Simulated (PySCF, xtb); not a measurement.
In(H)2(OH)(MeCN) (C₂H₆InNO), SMILES CC#N.[OH][InH2] (of its parts, which are bonded in the computed structure), neutral, multiplicity 1.

GFN2-xTB run with xtb 6.7.1 at its own geometry gives an orbital gap of 3.72 eV and a dipole moment of 4.98 D.

The structure is a stationary point at B3LYP-D3(BJ)/def2-SVP. The structure was generated by enumeration; whether it is a known compound was not checked. The def2 effective core potentials stand for the cores of In; spin–orbit coupling is left out.

Problem. What does ωB97X/def2-TZVP run with PySCF give? (An estimate is asked for; the answer gives what the named calculation found.)

Solution. gap 11.34 eV (levels -10.16 and 1.18 eV), dipole 3.17 D.
